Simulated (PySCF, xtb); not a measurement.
C2H8BCl2N, neutral, multiplicity 1. Atoms are numbered in the order given.

```xyz
14

B      0.7371     0.0654     0.0722
H      1.8175    -0.4647    -0.0759
Cl     0.5908     0.8563     1.7318
Cl     0.3063     1.1799    -1.3275
C     -0.1710    -2.0331    -1.0839
N     -0.3554    -1.1433     0.0738
C     -1.7533    -0.6959     0.2151
H     -0.8796    -2.8726    -1.0431
H     -0.3355    -1.4436    -1.9949
H      0.8604    -2.4056    -1.0883
H     -0.1072    -1.6572     0.9239
H     -2.4250    -1.5626     0.2882
H     -2.0077    -0.0867    -0.6607
H     -1.8259    -0.0718     1.1137
```

Geometry optimised at PBE0-D3(BJ)/def2-SVP. The structure was generated by enumeration; whether it is a known compound was not checked.

Calculation: IEF-PCM-ωB97X/def2-SVP (PySCF 2.14.0).

The values are the electrostatic part of the solvation free energy, E(continuum) − E(gas) at the gas-phase geometry, in a cavity of scaled van der Waals radii (PySCF's table); cavitation and dispersion terms are not included. In vacuum the orbital gap is 12.87 eV. The dipole moment in vacuum is 6.46 D.

```tsv
solvent	ε	ΔG(elec) (kcal/mol)	dipole (D)	gap (eV)
water	78.36	-11.3	7.97	14.21
tetrahydrofuran	7.43	-9.2	7.68	13.97
methanol	32.61	-10.9	7.92	14.18
```

For comparison, GFN2-xTB/ALPB(water) (xtb, at the GFN2-xTB geometry, all terms of that model) gives -12.7 kcal/mol.
